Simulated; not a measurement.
Saddle point of CH14ClFSi4, closed shell (CH₁₂Si₄ ([CH3][Si]([SiH3])([SiH3])[SiH3]) + HCl + HF → CH₁₀Si₃ ([CH3][SiH]([SiH3])[SiH3]) + SiH₃F ([F][SiH3]) + HCl; bonds formed: Si1–H8, Si2–F9; bonds broken: Si1–Si2, H8–F9), PBE0-D4/def2-TZVP structure:

```json
{"atom": "Si1", "x (Å)": "-0.4517", "y (Å)": "-0.0506", "z (Å)": "-0.3334"}
{"atom": "Si2", "x (Å)": "2.0874", "y (Å)": "-0.3442", "z (Å)": "-0.0766"}
{"atom": "Si3", "x (Å)": "-1.9897", "y (Å)": "-0.2012", "z (Å)": "1.4354"}
{"atom": "Si4", "x (Å)": "-0.6813", "y (Å)": "-1.8902", "z (Å)": "-1.7628"}
{"atom": "C5", "x (Å)": "-0.4573", "y (Å)": "1.6273", "z (Å)": "-1.1704"}
{"atom": "H6", "x (Å)": "1.3348", "y (Å)": "1.4278", "z (Å)": "2.4337"}
{"atom": "Cl7", "x (Å)": "1.0430", "y (Å)": "2.7036", "z (Å)": "2.4630"}
{"atom": "H8", "x (Å)": "0.7146", "y (Å)": "-0.1884", "z (Å)": "0.9520"}
{"atom": "F9", "x (Å)": "1.5168", "y (Å)": "-0.2154", "z (Å)": "1.9921"}
{"atom": "H10", "x (Å)": "2.6069", "y (Å)": "-1.6772", "z (Å)": "0.2748"}
{"atom": "H11", "x (Å)": "1.9454", "y (Å)": "-0.3558", "z (Å)": "-1.5747"}
{"atom": "H12", "x (Å)": "2.8880", "y (Å)": "0.8595", "z (Å)": "0.2141"}
{"atom": "H13", "x (Å)": "-3.3559", "y (Å)": "-0.0423", "z (Å)": "0.8655"}
{"atom": "H14", "x (Å)": "-1.8723", "y (Å)": "-1.5498", "z (Å)": "2.0474"}
{"atom": "H15", "x (Å)": "-1.7405", "y (Å)": "0.8525", "z (Å)": "2.4500"}
{"atom": "H16", "x (Å)": "-2.1132", "y (Å)": "-2.2812", "z (Å)": "-1.8615"}
{"atom": "H17", "x (Å)": "0.0962", "y (Å)": "-3.0341", "z (Å)": "-1.2200"}
{"atom": "H18", "x (Å)": "-0.1751", "y (Å)": "-1.5400", "z (Å)": "-3.1155"}
{"atom": "H19", "x (Å)": "-1.4454", "y (Å)": "1.8250", "z (Å)": "-1.5941"}
{"atom": "H20", "x (Å)": "0.2771", "y (Å)": "1.6659", "z (Å)": "-1.9774"}
{"atom": "H21", "x (Å)": "-0.2283", "y (Å)": "2.4086", "z (Å)": "-0.4416"}
```

Energies are electronic, without zero-point energy. Barriers and step energies count from the start structure reached by relaxing down the imaginary mode; all methods use the PBE0-D4 structures, on which another method's saddle can fall below an end. Basis: def2-TZVPP, with def2-QZVPP for the basis limit; cores frozen in the correlated methods. B3LYP uses VWN-RPA correlation. Extrapolation: Hartree–Fock as exp(−7.88 √X), correlation as X^−2.97.

| method | barrier (kcal/mol) | step energy (kcal/mol) |
| --- | --- | --- |
| SPW92 | 21.61 | -18.07 |
| PBE-D4 | ? | -19.40 |
| BLYP-D4 | 30.07 | -25.26 |
| r2SCAN-D4 | 30.33 | -24.90 |
| B97M-V | 34.94 | -26.07 |
| PBE0-D4 | 33.92 | -21.65 |
| B3LYP-D4 | 34.44 | -26.75 |
| r2SCAN0-D4 | 34.90 | -25.67 |
| BHLYP-D4 | 40.32 | -29.60 |
| CAM-B3LYP-D4 | 35.23 | -29.07 |
| wB97X-V | 35.87 | -27.11 |
| wB97M-V | 34.52 | -27.60 |
| B2PLYP | 36.11 | -28.76 |
| PBE-QIDH | ? | -25.20 |
| RPA on PBE | 37.37 | -28.59 |
| HF | ? | -37.58 |
| MP2 | 36.24 | -27.34 |
| CCSD | 41.55 | -28.75 |
| CCSD(T) | 38.38 | -27.02 |

**Question.** Fill in the withheld barriers. (To be estimated.)

**Answer.** By the calculation: PBE-QIDH 36.93; PBE-D4 28.24; HF 53.84 kcal/mol. Each is the energy of the saddle less that of the start structure, by the same method.

For comparison, the barrier by CCSD(T) at an estimated basis limit (MP2 extrapolated from triple and quadruple zeta, plus CCSD(T) − MP2 in triple zeta) is 36.92 kcal/mol.

No T1 diagnostic of these runs exceeds 0.014.

Labels in which every atom is bracketed show which atoms are joined, not bond orders.

For scale, one of the runs: CCSD(T)/def2-TZVPP, 468 basis functions, launched by `dft run in.yaml --threads 4 --pin off --events-out ev --progress --plain --max-ram 66560MiB --backend cuda --devices 0, --max-vram 37GiB`. The run took 48 s on 4 CPU threads of an AMD EPYC 7R13 and a share of one NVIDIA H100 (shared host), with 1.2 GiB of host memory at its peak.
